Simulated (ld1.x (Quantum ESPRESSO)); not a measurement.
# La: ultrasoft pseudisation with BP86, scalar-relativistic reference atom.

La, ultrasoft, made with ld1.x (Quantum ESPRESSO) 7.5 (BP86, scalar-relativistic). Core [Kr] 4d10, reference 4f0 5s2 5p6 5d1 6s1 6p0 (charge +1). Waves: 5s (bound): rcut 1.95, rcutus 2.40 bohr; 6s (bound): rcut 1.95, rcutus 2.40 bohr; 5p (bound): rcut 2.30, rcutus 2.40 bohr; 6p (bound, empty): rcut 2.30, rcutus 2.40 bohr; 5d (bound): rcut 2.60, rcutus 2.85 bohr; 5d channel at 0.85 Ry: rcut 2.60, rcutus 2.85 bohr; 4f (bound, empty): rcut 0.90, rcutus 1.25 bohr; 4f channel at 0.35 Ry: rcut 0.90, rcutus 1.25 bohr. Local part: all-electron potential smoothed inside 2.20 bohr (lloc = -2). Core correction: Bessel-smoothed model core, default radius (core density twice the valence density). Augmentation charge: built from norm-conserving waves at rcut, not smoothed further.

All-electron outer shells of the reference configuration (BP86, scalar-relativistic, ld1.x):

```json
{"shell": "4p", "level (eV)": "-205.97", "outermost node (bohr)": "0.34", "outermost maximum (bohr)": "0.63"}
{"shell": "4d", "level (eV)": "-109.83", "outermost node (bohr)": "0.32", "outermost maximum (bohr)": "0.68"}
{"shell": "5s", "level (eV)": "-44.88", "outermost node (bohr)": "0.77", "outermost maximum (bohr)": "1.41"}
{"shell": "5p", "level (eV)": "-28.31", "outermost node (bohr)": "0.83", "outermost maximum (bohr)": "1.58"}
{"shell": "4f", "level (eV)": "-10.32", "outermost node (bohr)": "–", "outermost maximum (bohr)": "0.75"}
{"shell": "5d", "level (eV)": "-8.65", "outermost node (bohr)": "0.95", "outermost maximum (bohr)": "2.19"}
{"shell": "6s", "level (eV)": "-8.54", "outermost node (bohr)": "1.85", "outermost maximum (bohr)": "3.60"}
{"shell": "6p", "level (eV)": "-5.54", "outermost node (bohr)": "2.17", "outermost maximum (bohr)": "4.46"}
```

Task: Is the overlap operator S = 1 + Σ q|β⟩⟨β| positive definite (Bessel basis up to 400 Ry)?

Result: No: its lowest eigenvalue is -0.572, in the p channel, so the generalised eigenproblem breaks down once the basis is large enough.

Its largest configuration-test error is +1107 meV (4f0 5s2 5p6 5d1 6s0 6p0), which is poor. Test run stopped at test 6 of 7 (negative rho).

A Bessel basis up to 400 Ry misses an occupied level by 0.23 Ry, so cutoffs and ghosts were not judged. Its overlap operator is not positive definite in a basis up to 400 Ry (lowest eigenvalue p -0.57), so the file is unfit for use: the generalised eigenproblem breaks down once the basis is large enough, and its test numbers describe a broken file. The potential misses its own reference levels by up to 0.9 eV.

The run behind this took 3.4 s on one thread (processor not recorded).
